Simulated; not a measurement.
Consider the cleavage of the Si–Si bond: `C=C[SiH2][SiH](F)F` + HI → `C=C[SiH2]I` + `F[SiH2]F`.

Isolated molecules relaxed with PBE0-D4/def2-TZVP; ΔE leaves out vibrations. CCSD(T)/CBS adds triple-zeta CCSD(T) − MP2 to the extrapolated MP2 energy (def2 sets, frozen cores). This one scheme is used for every species. DFT in def2-TZVPP. B3LYP here is the variant with VWN-RPA as its local correlation; programs differ in this. Elements past krypton have def2 core potentials. For I outer-core shells are correlated without core-valence functions, which leaves a few kJ/mol of doubt a bond. Each species was taken in one conformer, which may not be the lowest.

(1) Is it downhill or uphill in electronic energy at CCSD(T)/CBS, and by how much? (Estimate.)

(2) What do these levels give: PBE-D4, PBE0-D4, B3LYP-D4, r2SCAN, SCS-MP2/def2-TZVPP, CCSD/CBS(def2)? (An estimate is asked.)

Largest T1 diagnostic among the species: 0.013.

Answers

(1) Computed: Downhill: ΔE = -25.2 kcal/mol.

(2) The calculation gave: PBE-D4 -20.1, PBE0-D4 -22.1, B3LYP-D4 -22.5, r2SCAN -23.2, SCS-MP2/def2-TZVPP -26.7, CCSD/CBS(def2) -25.5 kcal/mol.

From PBE to PBE0 (25 % exact exchange), in def2-TZVPP and without D4, ΔE moves by −1.9 kcal/mol.

Wall times of runs on species here: PBE0-D4/def2-TZVP relaxation (4 runs), 2 to 30 s each. They ran on 2 to 4 threads of various AMD EPYC and Arm Neoverse processors (where recorded), plus one NVIDIA H100 GPU for one of the runs. Some shared hosts and GPUs; development build.
